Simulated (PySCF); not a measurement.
PySCF input (TPSS/def2-TZVPD):

```python
from pyscf import gto, scf, dft

mol = gto.M(
    atom='''
    C    -0.62794851    0.14455976    0.02211786
    N     0.49295516   -0.32648534   -0.03155171
    H    -1.02369726    1.16622664    0.09804423
    H     1.34070217    0.25181215   -0.00988943
    ''',
    basis='def2-tzvpd',
    charge=0,
    spin=1,
    verbose=4,
)

mf = dft.UKS(mol, xc='tpss').density_fit(auxbasis='def2-universal-jkfit')
mf.grids.level = 3
mf.conv_tol = 1e-9
mf.max_cycle = 100
mf.max_memory = 1500
mf.kernel()
if not mf.converged:
    mf = mf.newton()
    mf.kernel(mf.make_rdm1())
for _ in range(2):
    mo, _, stable, _ = mf.stability(return_status=True)
    if stable:
        break
    mf.kernel(mf.make_rdm1(mo, mf.mo_occ))
mf.analyze()
```

End of the output:

```
Extra cycle  E= -94.0161464091503  delta_E= 4.97e-13  |g|= 2.06e-06  |ddm|= 5.66e-06
converged SCF energy = -94.0161464091503  <S^2> = 0.75546232  2S+1 = 2.0054549
uhf_internal: lowest eigs of H = [0.22155657 0.28804264 0.33779828]
<class 'pyscf.df.df_jk.DFUKS'> wavefunction is stable in the internal stability analysis
**** SCF Summaries ****
Total Energy =                         -94.016146409150323
Nuclear Repulsion Energy =              28.317938511894482
One-electron Energy =                 -182.163614859116137
Two-electron Energy =                   59.829529938071332
Two-electron Coulomb Energy =           72.853781585585466
DFT Exchange-Correlation Energy =      -13.024251647514138
HOMO-LUMO gap [eV] =                     2.206451872973856
**** MO energy ****
                             alpha | beta                alpha | beta
MO #1   energy= -14.1220045421427  | -14.1190182429739  occ= 1 | 1
MO #2   energy= -10.0437680941414  | -10.0318772270029  occ= 1 | 1
MO #3   energy= -0.867483205870705 | -0.861082455768049 occ= 1 | 1
MO #4   energy= -0.569773118937434 | -0.548468700366172 occ= 1 | 1
MO #5   energy= -0.489155806807368 | -0.475186693581684 occ= 1 | 1
MO #6   energy= -0.328056361500363 | -0.318749023847699 occ= 1 | 1
MO #7   energy= -0.326593528173102 | -0.291139956862159 occ= 1 | 1
MO #8   energy= -0.178527775398457 | -0.0974421639800553 occ= 1 | 0
MO #9   energy= -0.052806401132834 | -0.0347845981310471 occ= 0 | 0
MO #10  energy= 0.000826770042014301 | 0.0109350995116076 occ= 0 | 0
MO #11  energy= 0.0304825938606704 | 0.0399431240802479 occ= 0 | 0
MO #12  energy= 0.0686127161612688 | 0.0818892732319938 occ= 0 | 0
MO #13  energy= 0.111852664952251  | 0.117565188371751  occ= 0 | 0
MO #14  energy= 0.114876588103486  | 0.122809906776349  occ= 0 | 0
MO #15  energy= 0.134222664689718  | 0.151071902370692  occ= 0 | 0
MO #16  energy= 0.173061703931497  | 0.182377888446845  occ= 0 | 0
MO #17  energy= 0.181133120912174  | 0.1903033493986    occ= 0 | 0
MO #18  energy= 0.188177913191132  | 0.197265617320672  occ= 0 | 0
MO #19  energy= 0.21361154998519   | 0.226709631688133  occ= 0 | 0
MO #20  energy= 0.218675613517109  | 0.235842802624025  occ= 0 | 0
MO #21  energy= 0.243170325751554  | 0.256387827315337  occ= 0 | 0
MO #22  energy= 0.257054090472099  | 0.269716628570714  occ= 0 | 0
MO #23  energy= 0.261287245645412  | 0.26977832963914   occ= 0 | 0
MO #24  energy= 0.280004010080352  | 0.292997986884036  occ= 0 | 0
MO #25  energy= 0.349936548206881  | 0.359016145539218  occ= 0 | 0
MO #26  energy= 0.353378457242521  | 0.361935526707013  occ= 0 | 0
MO #27  energy= 0.363028671878223  | 0.372612326218076  occ= 0 | 0
MO #28  energy= 0.398813995756152  | 0.419160937303256  occ= 0 | 0
MO #29  energy= 0.413719593553216  | 0.420773265477698  occ= 0 | 0
MO #30  energy= 0.434149729374071  | 0.448104577238186  occ= 0 | 0
MO #31  energy= 0.461208156615109  | 0.473231375703968  occ= 0 | 0
MO #32  energy= 0.489259296860518  | 0.495294494073013  occ= 0 | 0
MO #33  energy= 0.515146173782678  | 0.53155692554861   occ= 0 | 0
MO #34  energy= 0.627245233540256  | 0.646292505849244  occ= 0 | 0
MO #35  energy= 0.637771769370057  | 0.65124289287012   occ= 0 | 0
MO #36  energy= 0.660150637758061  | 0.661190960169765  occ= 0 | 0
MO #37  energy= 0.660178197867619  | 0.667660551193669  occ= 0 | 0
MO #38  energy= 0.710494527833028  | 0.735833153197593  occ= 0 | 0
MO #39  energy= 0.764985959709698  | 0.775794577240038  occ= 0 | 0
MO #40  energy= 0.811215005767878  | 0.842445710719574  occ= 0 | 0
MO #41  energy= 0.845882773888622  | 0.858248942087254  occ= 0 | 0
MO #42  energy= 0.898309893111647  | 0.916853683637333  occ= 0 | 0
MO #43  energy= 0.902069769831134  | 0.918753240886214  occ= 0 | 0
MO #44  energy= 1.09805292104158   | 1.11926062938115   occ= 0 | 0
MO #45  energy= 1.13447626329279   | 1.15773257078164   occ= 0 | 0
MO #46  energy= 1.29692249560371   | 1.307393728767     occ= 0 | 0
MO #47  energy= 1.31217098952709   | 1.32509902420004   occ= 0 | 0
MO #48  energy= 1.4364915035326    | 1.44902628976067   occ= 0 | 0
MO #49  energy= 1.51662066071607   | 1.53783123178691   occ= 0 | 0
MO #50  energy= 1.54109371288579   | 1.55810038579692   occ= 0 | 0
MO #51  energy= 1.54542754366525   | 1.58174235640369   occ= 0 | 0
MO #52  energy= 1.62820867170589   | 1.6571765445676    occ= 0 | 0
MO #53  energy= 1.67959985675653   | 1.70641846476054   occ= 0 | 0
MO #54  energy= 1.80388124463878   | 1.83148021726394   occ= 0 | 0
MO #55  energy= 1.81572462879683   | 1.83472214423659   occ= 0 | 0
MO #56  energy= 2.03570213794465   | 2.06524853175787   occ= 0 | 0
MO #57  energy= 2.03891443556976   | 2.06586937322588   occ= 0 | 0
MO #58  energy= 2.1648188343775    | 2.1835177463193    occ= 0 | 0
MO #59  energy= 2.2831870197926    | 2.32159221247246   occ= 0 | 0
MO #60  energy= 2.33719895191287   | 2.34088250376316   occ= 0 | 0
MO #61  energy= 2.37844953861214   | 2.40179172779462   occ= 0 | 0
MO #62  energy= 2.50957582064911   | 2.53330337889175   occ= 0 | 0
MO #63  energy= 2.64827996472215   | 2.67480946550741   occ= 0 | 0
MO #64  energy= 2.66621177639451   | 2.70052714118743   occ= 0 | 0
MO #65  energy= 2.72302697022359   | 2.75705178176009   occ= 0 | 0
MO #66  energy= 2.75145554589047   | 2.7762610335849    occ= 0 | 0
MO #67  energy= 2.88904986719362   | 2.91954744165157   occ= 0 | 0
MO #68  energy= 2.97415120160354   | 3.00629072230753   occ= 0 | 0
MO #69  energy= 3.00712536566473   | 3.05395905006794   occ= 0 | 0
MO #70  energy= 3.01336343304851   | 3.05875398487655   occ= 0 | 0
MO #71  energy= 3.08352664832389   | 3.13760380951052   occ= 0 | 0
MO #72  energy= 3.1500950227282    | 3.19005869841032   occ= 0 | 0
MO #73  energy= 3.33415523140287   | 3.36649677412414   occ= 0 | 0
MO #74  energy= 3.50108261031574   | 3.54006407834983   occ= 0 | 0
MO #75  energy= 3.55959342099104   | 3.58638322121724   occ= 0 | 0
MO #76  energy= 3.61856569745474   | 3.63572036742357   occ= 0 | 0
MO #77  energy= 3.89072650656594   | 3.92856880993641   occ= 0 | 0
MO #78  energy= 4.06544883967945   | 4.07515113838316   occ= 0 | 0
MO #79  energy= 4.17170314403328   | 4.20780636958134   occ= 0 | 0
MO #80  energy= 4.38348268443492   | 4.43071275665878   occ= 0 | 0
MO #81  energy= 4.55405137211018   | 4.56917306466354   occ= 0 | 0
MO #82  energy= 4.6679866290108    | 4.67977512347078   occ= 0 | 0
MO #83  energy= 4.70886467901277   | 4.72122561770549   occ= 0 | 0
MO #84  energy= 4.84089196306162   | 4.85008287787504   occ= 0 | 0
MO #85  energy= 5.0662749853517    | 5.0927489692507    occ= 0 | 0
MO #86  energy= 5.25092378059843   | 5.26852572655664   occ= 0 | 0
MO #87  energy= 5.32547706324257   | 5.34398922490963   occ= 0 | 0
MO #88  energy= 5.44674094551456   | 5.46405917680496   occ= 0 | 0
MO #89  energy= 5.47190490902707   | 5.50392488647369   occ= 0 | 0
MO #90  energy= 5.88768749060963   | 5.91274661049738   occ= 0 | 0
MO #91  energy= 22.319453284533    | 22.3389123617875   occ= 0 | 0
MO #92  energy= 32.1743581458153   | 32.1789093712359   occ= 0 | 0

To work with the spin densities directly, `use mulliken_meta_spin()` only printing them here.

 ** Mulliken spin pop alpha/beta on meta-lowdin orthogonal AOs **
 ** Mulliken Spin Density (per AO)  **
spin_pop of  0 C 1s       -0.00001
spin_pop of  0 C 2s        0.13350
spin_pop of  0 C 3s        0.00158
spin_pop of  0 C 4s        0.00012
spin_pop of  0 C 5s        0.00002
spin_pop of  0 C 6s       -0.00000
spin_pop of  0 C 2px       0.26102
```
